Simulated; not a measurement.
Results of a calculation; reference values are marked as such.
All-electron atom: Bh V in [Rn] 5f14 6d3 (the NIST ground configuration). Level of theory: Dirac Kohn-Sham, PBEsol, spin-unpolarised, spherical densities, finite nucleus; open shells fill j = l - 1/2 first; Fermi nuclear charge, rms radius 5.97 fm (estimated from 0.836 A^(1/3) + 0.57 fm) (a radial shooting solver on a logarithmic mesh with Libxc functionals).

Unscreened Slater integrals over Kohn-Sham orbitals (cm^-1). Large and small components are both included. Empty in this configuration: 6d5/2.

| integral | value |
|---|---|
| F0(6d3/2,6d3/2) | 111430 |
| F2(6d3/2,6d3/2) | 60383 |
| F0(6d3/2,5f7/2) | 136850 |
| F2(6d3/2,5f7/2) | 44151 |
| G3(6d3/2,5f7/2) | 15902 |
| G5(6d3/2,5f7/2) | 12485 |
| F0(6d3/2,6p3/2) | 123920 |
| F2(6d3/2,6p3/2) | 64055 |
| G1(6d3/2,6p3/2) | 76802 |
| G3(6d3/2,6p3/2) | 48338 |
| F0(6d3/2,5f5/2) | 137330 |
| F2(6d3/2,5f5/2) | 43124 |
| G1(6d3/2,5f5/2) | 17476 |
| G3(6d3/2,5f5/2) | 14864 |
| F0(6d3/2,6d5/2) | 108680 |
| F2(6d3/2,6d5/2) | 58807 |
| G2(6d3/2,6d5/2) | 58578 |
| G4(6d3/2,6d5/2) | 39560 |
| F0(5f7/2,5f7/2) | 236360 |
| F2(5f7/2,5f7/2) | 119320 |
| F4(5f7/2,5f7/2) | 78943 |
| F6(5f7/2,5f7/2) | 58403 |
| F0(5f7/2,6p3/2) | 168230 |
| F2(5f7/2,6p3/2) | 67662 |
| G2(5f7/2,6p3/2) | 34414 |
| G4(5f7/2,6p3/2) | 26958 |
| F0(5f7/2,5f5/2) | 239340 |
| F2(5f7/2,5f5/2) | 120800 |
| F4(5f7/2,5f5/2) | 79941 |
| G2(5f7/2,5f5/2) | 120500 |
| G4(5f7/2,5f5/2) | 79776 |
| G6(5f7/2,5f5/2) | 59040 |
| F0(5f7/2,6d5/2) | 131130 |
| F2(5f7/2,6d5/2) | 40147 |
| F4(5f7/2,6d5/2) | 20300 |
| G1(5f7/2,6d5/2) | 15652 |
| G3(5f7/2,6d5/2) | 13476 |
| G5(5f7/2,6d5/2) | 10685 |
| F0(6p3/2,6p3/2) | 143610 |
| F2(6p3/2,6p3/2) | 78993 |
| F0(6p3/2,5f5/2) | 169130 |
| F2(6p3/2,5f5/2) | 66600 |
| G2(6p3/2,5f5/2) | 32328 |
| G4(6p3/2,5f5/2) | 25580 |
| F0(6p3/2,6d5/2) | 119870 |
| F2(6p3/2,6d5/2) | 60432 |
| G1(6p3/2,6d5/2) | 69496 |
| G3(6p3/2,6d5/2) | 43862 |
| F0(5f5/2,5f5/2) | 242450 |
| F2(5f5/2,5f5/2) | 122440 |
| F4(5f5/2,5f5/2) | 81089 |
| F0(5f5/2,6d5/2) | 131540 |
| F2(5f5/2,6d5/2) | 39169 |
| F4(5f5/2,6d5/2) | 19529 |
| G1(5f5/2,6d5/2) | 14302 |
| G3(5f5/2,6d5/2) | 12577 |
| G5(5f5/2,6d5/2) | 10042 |
| F0(6d5/2,6d5/2) | 106190 |
| F2(6d5/2,6d5/2) | 57646 |
| F4(6d5/2,6d5/2) | 38921 |

Time and hardware: the calculation behind this took 0.27 s of wall time on one thread (processor not recorded).
